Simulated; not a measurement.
Input:

Input:
```yaml
crystal:
  periodic: [false, false, false]
  atoms:
    - {symbol: C, position_ang: [1.89810304, -0.00695638, -0.13375735]}
    - {symbol: C, position_ang: [0.71704237, -0.18849680, 0.06093693]}
    - {symbol: C, position_ang: [-0.77587317, -0.34474074, 0.26312233]}
    - {symbol: O, position_ang: [-1.51511058, 0.61783038, -0.26041654]}
    - {symbol: H, position_ang: [2.92521377, 0.18217212, -0.32181517]}
    - {symbol: H, position_ang: [-0.86507089, -0.48866269, 1.38731378]}
    - {symbol: H, position_ang: [-0.97489164, -1.39498896, -0.12397777]}
basis:
  gaussian:
    orbitals: cc-pVTZ
hamiltonian:
  xc: pbe
total_charge: -1
magnetization: {spin_polarized: false}
correlation: {method: rpa, electrons: outside_noble_gas}
```

Predict the final energy.

-191.25297 Eh (RPA@PBE/cc-pVTZ). The basis has 162 functions.

It need not be the lowest isomer of its formula. Whether it binds its extra electron was not tested at this geometry.
